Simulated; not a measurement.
## Abstraction of Cl: C2H6ClGa + BF2 → C2H6Ga + BClF2

Species: C2H6ClGa `C[CH2][GaH][Cl]`, singlet; BF2 `F[B]F`, doublet; C2H6Ga `C[CH2][GaH]`, doublet; BClF2 `FB(F)Cl`, singlet. A radical takes Cl: the energy is the difference in strength between the Ga–Cl bond broken and the B–Cl bond made.

Shapes, held fixed at every level: PBE0-D4/def2-TZVP. Flexible molecules stand in one conformer, not always the lowest. Programs: an electronic-structure code. The zero-point and thermal change to 298 K, harmonic and unscaled (PBE0-D4/def2-TZVP), is -0.5 kJ/mol.

(1) Estimate ΔH(298 K) of this reaction.

Results:

(1) The highest level, CCSD(T)/def2-TZVPP, gives ΔH(298 K) = -52.2 kJ/mol; the levels span -68.2 to -47.0. The column of differences is taken from that level and isn't an error. No measured value is set beside it here. Open shells run unrestricted. Relativity is left out for Ga. Outer-core shells of Ga are correlated in most correlated rows, in sets that cover them unevenly.

| level | kind | ΔH(298 K) (kJ/mol) | less CCSD(T)/def2-TZVPP |
| --- | --- | --- | --- |
| MP2/def2-SVP | perturbation theory | -64.0 | -11.8 |
| MP2/def2-TZVPP | perturbation theory | -47.0 | +5.2 |
| PBE-D4/def2-TZVPP | GGA | -56.4 | -4.2 |
| wB97M-V/def2-TZVPP | range-separated hybrid | -63.8 | -11.6 |
| wB97X-V/def2-TZVPP | range-separated hybrid | -52.0 | +0.2 |
| CCSD(T)/def2-SVP | coupled cluster or CI | -68.2 | -16.0 |
| CCSD/def2-TZVPP | coupled cluster or CI | -51.4 | +0.8 |
| CCSD(T)/def2-TZVPP | coupled cluster or CI | -52.2 | 0.0 |

Timing: 24 timed runs behind this (inputs of 3 to 10 atoms) took 0.55 s to 3.9 min of wall time each (median 5 s), on 2 to 4 threads of Intel Xeon Platinum 8581C (where recorded). Among them: PBE-D4/def2-TZVPP single point (4 runs), 1.2 to 2.1 s each; CCSD(T)/def2-TZVPP single point (4 runs), 5.5 s to 3.9 min each. Each time covers all that its run computed. Some hosts were shared, and the program was a development build.
